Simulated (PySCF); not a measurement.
# How the method moves the HOMO and LUMO of `O=CC1=[C](F)[GeH2][O]1`

Compound: C₃H₃FGeO₂.
Z-matrix (Å and degrees, PBE0-D3(BJ)/def2-SVP geometry), rows numbered from 1:
```
O 
C   1  1.2042
C   2  1.4756  1  123.79
C   3  1.3568  2  131.31  1    -0.53
F   4  1.3105  3  130.84  2    -0.53
Ge  4  1.9435  3   87.94  2   179.44
O   3  1.3746  2  119.24  1   179.10
H   2  1.1185  1  122.79  3   179.64
H   6  1.5318  4  120.12  3  -104.47
H   6  1.5317  4  120.03  3   104.64
```

Basis pcSseg-1 throughout (PySCF), one geometry. One conformer (not necessarily the lowest) at the PBE0-D3(BJ)/def2-SVP geometry, without solvent, vibrations or thermal averaging. The calculation is non-relativistic, for germanium too.

Task: How do the orbital energies, the gap and the dipole change with the method?

Result: 
| method | kind | HOMO (eV) | LUMO (eV) | gap (eV) | μ (D) | SCF cycles |
| --- | --- | --- | --- | --- | --- | --- |
| BLYP | GGA | -5.53 | -2.87 | 2.66 | 4.16 | 17 |
| B97-D | GGA | -5.67 | -2.95 | 2.72 | 4.22 | 17 |
| PBE | GGA | -5.67 | -3.02 | 2.65 | 4.16 | 17 |
| KT3 | GGA | -5.71 | -2.95 | 2.76 | 4.15 | 17 |
| KT2 | GGA | -5.75 | -3.00 | 2.75 | 4.16 | 17 |
| PBE0 | global hybrid | -6.93 | -2.13 | 4.80 | 4.35 | 14 |
| HF | Hartree–Fock | -9.71 | 1.67 | 11.38 | 4.79 | 13 |

The HOMO spans 4.18 eV, from BLYP down to HF, and the gap runs from 2.65 eV (PBE) to 11.38 eV (HF). Over the methods BLYP (0 %), B97-D (0 %), PBE (0 %), KT3 (0 %), KT2 (0 %), PBE0 (25 %), HF (100 %), a straight line through the gap against the share of exact exchange rises by 0.87 eV for each 10 % (correlation coefficient 1.000). The dipole ranges from 4.15 D (KT3) to 4.79 D (HF). This basis has no diffuse functions.

Wall times with 10 atoms in the input: HF/pcSseg-1 NMR shielding, 9.9 s; PBE0/pcSseg-1 NMR shielding, 17 s; PBE/pcSseg-1 NMR shielding, 23 s; BLYP/pcSseg-1 NMR shielding, 23 s; B97-D/pcSseg-1 NMR shielding, 23 s; KT2/pcSseg-1 NMR shielding, 23 s; KT3/pcSseg-1 NMR shielding, 23 s. They ran on one thread of Arm Neoverse V2. Each time covers all that its run computed. The hosts were shared with other jobs, which can slow a run.
